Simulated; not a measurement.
`C[CH](C)[Ga]([SH])[SH]` + NH₃ → `[NH2][Ga]([SH])[SH]` + propane  (ligand exchange at a Ga–C bond)

Gas-phase electronic energies from the program, PBE0-D4/def2-TZVP geometries. CBS: MP2 limit from def2 TZ/QZ plus the TZ coupled-cluster correction, frozen cores. This one scheme is used for every species. Functionals use def2-TZVPP. HSE06 is defined as in plane-wave codes. For Ga outer-core shells are correlated without core-valence functions, which leaves a few kJ/mol of doubt a bond. Scalar relativity is left out up to krypton. One conformer a species, not always the lowest.

Is it downhill or uphill in electronic energy at CCSD(T)/CBS, and by how much? (An estimate is asked.)

The program gave: Downhill: ΔE = -0.48 eV.

What do these levels give: PBE0-D4, r2SCANh-D4, HSE06-D4, CAM-B3LYP-D4, ωB97X-V, PBE-QIDH, revPBE, r2SCAN, r2SCANh, HF/def2-SVP, SCS-MP2/def2-QZVPP, MP2/CBS(def2)? (An estimate is asked.)

The program gave: PBE0-D4 -0.48, r2SCANh-D4 -0.53, HSE06-D4 -0.48, CAM-B3LYP-D4 -0.58, ωB97X-V -0.56, PBE-QIDH -0.55, revPBE -0.53, r2SCAN -0.55, r2SCANh -0.56, HF/def2-SVP -0.81, SCS-MP2/def2-QZVPP -0.54, MP2/CBS(def2) -0.46 eV.

What do rigid-rotor, harmonic-oscillator terms from PBE0-D4/def2-TZVP frequencies (298.15 K, 1 bar) make of the CCSD(T)/CBS value? (An estimate is asked.)

The program gave: ΔZPE = +0.02 eV, ΔH = -0.49 eV, ΔS = 17 J/(mol·K), ΔG = -0.54 eV. Modes under 50 cm⁻¹ make the entropy rough.

Largest T1 diagnostic among the species: 0.012.

From PBE to PBE0 (25 % exact exchange), in def2-TZVPP and without D4, ΔE moves by −0.05 eV. In def2-TZVPP, CCSD(T) changes the Hartree–Fock value by +0.29 eV (the triples alone add +0.05 eV) and MP2 changes it by +0.31 eV. The D4 term adds +0.12 eV with B3LYP and +0.07 eV with PBE0; it sums over pairs of atoms, weighted by their polarisabilities, and B3LYP, whose exchange is more repulsive, gets the larger term.

B3LYP here is the variant with VWN-RPA as its local correlation; programs differ in this.

Wall-clock times of runs on species here (4 to 15 atoms): CCSD(T)/def2-SVP single point (4 runs), 0.51 to 3.7 s each on 2 to 4 threads, plus one NVIDIA H100 GPU for one of the runs; PBE0-D4/def2-TZVP vibrational analysis (4 runs), 7.5 s to 3.3 min each on 2 to 4 threads, plus one NVIDIA H100 GPU for one of the runs. The processor was AMD EPYC 7R13 (where recorded). Some hosts and some GPUs were shared with other jobs. The program was a development build.
